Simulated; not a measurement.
The same path of C2H5BO2 (10 atoms, charge 0, multiplicity 1) was run twice with different band settings. The coordinate that changes most is the dihedral O3–B4–O5–H10.

These are results of RKS revPBE-D4/STO-3G, not measurements.

Relaxed end points:

```xyz
10
Properties=species:S:1:pos:R:3
C -0.100 -1.077 1.382
C 0.922 -0.694 0.580
O 0.831 -0.074 -0.698
B -0.221 0.824 -0.929
O -0.287 1.234 -2.254
H 0.109 -1.594 2.331
H -1.155 -0.884 1.131
H 1.980 -0.927 0.834
H -0.947 1.218 -0.078
H -1.049 1.923 -2.297
```

```xyz
10
Properties=species:S:1:pos:R:3
C -0.067 -1.093 1.369
C 0.855 -0.639 0.488
O 0.620 0.104 -0.705
B -0.475 0.983 -0.765
O -0.716 1.583 -1.987
H 0.250 -1.696 2.235
H -1.141 -0.874 1.269
H 1.934 -0.891 0.591
H -1.167 1.273 0.147
H -0.012 1.199 -2.640
```

Common settings: climbing image yes; spring 5.0 eV/Å²; optimiser quadratic models (default); start path through a guess of the saddle point; force threshold 0.05 eV/Å; iteration limit 60; end points relaxed.

| run | movable images |
| --- | --- |
| 1 | 5 |
| 2 | 1 |

Q: What does each run give, and how far can it be trusted?

A: Run 1: converged after 26 iterations, highest image 0.780 eV above the first end. The profile has 3 maxima (images 1, 3, 5) with wells between them (images 2, 4): this band takes more than one step, which may be the mechanism or a detour left from its start path. The dihedral O3–B4–O5–H10 jumps by 92° between images 3 and 4, so the path isn't resolved there. A vibrational analysis at the climbing image gives one clearly imaginary mode, 834i cm⁻¹: a first-order saddle point.
Run 2: converged after 19 iterations, highest image 0.780 eV above the first end. The dihedral O3–B4–O5–H10 jumps by 97° between images 1 and 2, so the path isn't resolved there. Another band between the same ends (5 images) ends at a top of the same energy, where a vibrational analysis finds 1 clearly imaginary mode. So few images can step over the top or miss a turn of the path.
Limits of this set-up: minimal basis.

Wall time of the runs: revPBE-D4/STO-3G relaxation (2 runs, 10 atoms), 28 to 29 s each; revPBE-D4/STO-3G vibrational analysis, 49 s; revPBE-D4/STO-3G path search (2 runs, 10 atoms), 25 s to 2.6 min each. They ran on one thread of Intel Xeon Platinum 8488C (Sapphire Rapids). Launch command: `dft run input.yaml --threads 1 --pin off --max-ram 2048MiB --backend cpu --events-out ev --progress --plain --runs-dir out`. This isn't a like-for-like benchmark. The hosts were shared, and the program was a development build.
